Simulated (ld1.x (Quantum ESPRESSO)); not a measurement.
## Cutoff test, Th, TM

```json
{
  "Element": "Th",
  "Generator": "ld1.x (Quantum ESPRESSO) 7.5",
  "Type": "norm-conserving Troullier–Martins (Kleinman–Bylander form)",
  "Functional": "PBEsol",
  "Relativity": "fully relativistic",
  "Frozen core": "[Xe] 4f14 5d10 6s2",
  "Valence charge": "10",
  "Reference configuration": "5f0 6p6 6d2 7s1.5 7p0 (charge +0.5)",
  "Partial waves": "7s (bound): rc 3.20 bohr; 6p (bound): rc 2.85 bohr; 5f (bound, empty): rc 1.45 bohr; 6d (bound): rc 3.60 bohr",
  "Local potential": "the d channel",
  "Core correction": "Bessel-smoothed model core inside 0.75 bohr"
}
```

Open shells are filled in proportion to 2j + 1 (rel_dist='average').

The pseudo-atom Hamiltonian at the reference potential is diagonalised in spherical Bessel functions j_l(qr) that vanish at 20 bohr, with q² up to the cutoff. All-electron valence levels (Ry): 7s -0.5080, 6p1/2 -2.3577, 7p1/2 -0.2852, 6p3/2 -1.7789, 7p3/2 -0.2267, 5f5/2 -0.5112, 5f7/2 -0.4629, 6d3/2 -0.4504, 6d5/2 -0.4095.

Question: How do the lowest levels (Ry) of each channel move with the cutoff, and are there ghosts?

Answer:

| cutoff (Ry) | s #1 | s #2 | s #3 | p1/2 #1 | p1/2 #2 | p3/2 #1 | p3/2 #2 | p3/2 #3 | f5/2 #1 | f7/2 #1 | f7/2 #2 | d3/2 #1 | d5/2 #1 | Σ f·Δε (mRy) |
| --- | --- | --- | --- | --- | --- | --- | --- | --- | --- | --- | --- | --- | --- | --- |
| 8 | -0.9675 | -0.5028 | -0.0933 | -2.3396 | -0.2806 | -1.7741 | -0.2284 | -0.0324 | 0.0135 | 0.0135 | 0.0993 | -0.4203 | -0.4203 | 61.6 |
| 10 | -0.9746 | -0.5030 | -0.0933 | -2.3549 | -0.2851 | -1.7743 | -0.2293 | -0.0328 | 0.0133 | 0.0133 | 0.0985 | -0.4226 | -0.4226 | 24.9 |
| 15 | -0.9758 | -0.5032 | -0.0934 | -2.3569 | -0.2861 | -1.7781 | -0.2295 | -0.0328 | 0.0130 | 0.0129 | 0.0967 | -0.4230 | -0.4230 | 4.6 |
| 18 | -0.9768 | -0.5033 | -0.0934 | -2.3574 | -0.2861 | -1.7787 | -0.2295 | -0.0328 | 0.0128 | 0.0127 | 0.0957 | -0.4230 | -0.4230 | 1.4 |
| 25 | -0.9768 | -0.5033 | -0.0934 | -2.3577 | -0.2862 | -1.7788 | -0.2295 | -0.0328 | 0.0116 | 0.0115 | 0.0896 | -0.4230 | -0.4230 | 0.4 |
| 30 | -0.9768 | -0.5033 | -0.0934 | -2.3577 | -0.2862 | -1.7788 | -0.2295 | -0.0328 | 0.0094 | 0.0090 | 0.0780 | -0.4230 | -0.4230 | 0.1 |
| 400 | -0.9769 | -0.5033 | -0.0934 | -2.3577 | -0.2862 | -1.7789 | -0.2295 | -0.0328 | -0.5109 | -0.4627 | 0.0171 | -0.4230 | -0.4230 | 0.0 |

Result: ghost state, extra bound levels that the all-electron valence spectrum of the same l lacks: s at -13.3 eV (a true bound ghost makes a file unfit for plane-wave use); 10 mRy is reached at 15 Ry and 1 mRy at 21 Ry.

The cutoffs count occupied waves only; the empty 5f level needs 90 Ry at the loose tolerance. Note: ghost state, extra bound levels that the all-electron valence spectrum of the same l lacks: s at -13.3 eV. A true bound ghost makes a file unfit for plane-wave use. The potential misses its own reference levels by up to 0.3 eV.

Timing: the calculation behind this took 4.2 s on one thread (processor not recorded).
